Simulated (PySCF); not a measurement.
Constitutional and geometric isomers with formula C3H4Cl2. Gas-phase values, no solvent. Strings in code marks are SMILES.

The dipole moment from two functionals at the same geometries (B3LYP-D3(BJ)/def2-TZVP), both in PySCF: PBE-D3(BJ)/def2-TZVP and B3LYP-D3(BJ)/def2-TZVP. B3LYP has the VWN-RPA correlation part, as in Gaussian. 

```csv
species,PBE-D3(BJ)/def2-TZVP (D),B3LYP-D3(BJ)/def2-TZVP (D)
`C/C(Cl)=C\Cl`,0.74,0.73
`C1C(Cl)(Cl)C1`,2.09,2.15
`CC=C(Cl)Cl`,1.81,1.89
```

Over these rows, drawn at random from the members with no instability flagged (it was tested for open shells, ions and some series alone), PBE minus B3LYP-D3(BJ): mean -0.05 D, from -0.09 D to +0.01 D.
